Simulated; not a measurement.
Species: the americium ion Am72+. Configuration: [Ar] 3d5 (the NIST ground configuration).

All-electron calculation, scalar-relativistic Kohn-Sham, BLYP, spin-polarised, spherical densities, finite nucleus; open shells are filled with parallel spins first (spin-orbit coupling, left out, can overturn this in heavy ions); Fermi nuclear charge, rms radius 5.9048 fm. Program: a radial shooting solver on a logarithmic mesh with Libxc functionals.

Energy parts (eV):
part                       energy
total                  -671707.74
kinetic                 825040.81
electron-nucleus      -1566197.06
Hartree                  77371.88
exchange-correlation     -7923.38

Orbitals (lengths in bohr, moments of r in powers of bohr):
orbital,occ.,eigenvalue (eV),<r>,<1/r>,<r^2>
1s up,1,-131031.4,0.01301,130.0,0.0002389
1s down,1,-131031.0,0.01301,130.0,0.0002389
2s up,1,-29245.39,0.05437,30.80,0.003521
2s down,1,-29214.63,0.05432,30.83,0.003515
2p up,3,-25024.37,0.05101,25.28,0.003188
2p down,3,-24997.54,0.05095,25.31,0.003181
3s up,1,-11056.41,0.1357,11.82,0.02106
3s down,1,-11016.34,0.1359,11.79,0.02112
3p up,3,-9862.204,0.1386,10.28,0.02226
3p down,3,-9823.575,0.1389,10.25,0.02234
3d up,5,-8994.101,0.1246,9.502,0.01795
3d down,0,-8945.806,0.1249,9.485,0.01805
4s up,0,-5683.197,0.2620,5.965,0.07738
4s down,0,-5668.327,0.2627,5.943,0.07783
4p up,0,-5219.764,0.2724,5.361,0.08423
4p down,0,-5206.351,0.2733,5.340,0.08481

The highest occupied level is 3d up at -8994.1 eV. For comparison, the ionisation energy in NIST's Atomic Spectra Database is 8950 eV (theoretical). In exact Kohn-Sham theory the highest level is minus the ionisation energy; the functional's error, spin-orbit coupling or QED terms that a run lacks, the filling of open shells and the uncertainty of a tabulated value can all part the two. Spin moment in Bohr magnetons: 5. The electron density at the nucleus is 8.696e+06 e/bohr^3 (large components only). Summed over all electrons, <r^2> = 0.2924 bohr^2, which gives a Langevin (diamagnetic) susceptibility term of -0.232 x 10^-6 cm^3/mol. The spin density at the nucleus is -421 e/bohr^3 (1s -62, 2s -1112, 3s 752).

The run behind this took 0.19 s of wall time on one thread (processor not recorded).
